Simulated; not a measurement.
The aim was a calculation of C₅H₁₁O₂, charge +1, singlet, geometry from GFN2-xTB with CCSD/STO-3G.

The program was given this input:
Input:
```yaml
crystal:
  periodic: [false, false, false]
  atoms:
    - {symbol: C, position_ang: [-1.11122537, -0.17288140, -1.33380704]}
    - {symbol: C, position_ang: [-0.57010329, -0.16996179, 0.11985602]}
    - {symbol: C, position_ang: [-1.33695232, 0.85239256, 0.95921364]}
    - {symbol: C, position_ang: [-0.66467270, -1.57567562, 0.71383606]}
    - {symbol: C, position_ang: [0.85397347, 0.24309092, -0.06574510]}
    - {symbol: O, position_ang: [1.12576377, 1.48989089, -0.06054431]}
    - {symbol: O, position_ang: [1.72292858, -0.66688557, -0.27850548]}
    - {symbol: H, position_ang: [-0.58137629, -0.88998833, -1.95530409]}
    - {symbol: H, position_ang: [-2.15651977, -0.46659898, -1.29127586]}
    - {symbol: H, position_ang: [-1.05348344, 0.81511820, -1.78298812]}
    - {symbol: H, position_ang: [-2.37751648, 0.54998635, 1.02278069]}
    - {symbol: H, position_ang: [-1.29552996, 1.84341474, 0.51740807]}
    - {symbol: H, position_ang: [-0.93703627, 0.90152611, 1.96819509]}
    - {symbol: H, position_ang: [-0.24418740, -1.60083190, 1.71530987]}
    - {symbol: H, position_ang: [-1.70924784, -1.86359540, 0.77886709]}
    - {symbol: H, position_ang: [-0.14692126, -2.30500824, 0.09817355]}
    - {symbol: H, position_ang: [2.03860318, 1.78475263, -0.24831249]}
    - {symbol: H, position_ang: [2.64755800, -0.41460576, -0.47057695]}
basis:
  gaussian:
    orbitals: STO-3G
total_charge: 1
magnetization: {spin_polarized: true, initial_magnetization: 1}
correlation: {method: ccsd}
```

Output, abridged:

```
Error: a molecule whose nuclei and cores have a total charge of 57 cannot have a net charge of 1 together with 1 unpaired electrons
```

Find the mistake and give the fix.

initial_magnetization was given the multiplicity, not the unpaired electrons. The program stops before any SCF cycle: `Error: a molecule whose nuclei and cores have a total charge of 57 cannot have a net charge of 1 together with 1 unpaired electrons`. Mend: 0.
```diff
 total_charge: 1
-magnetization: {spin_polarized: true, initial_magnetization: 1}
+magnetization: {spin_polarized: false}
 correlation: {method: ccsd}
```
The mended run converges to -341.38214 Eh.
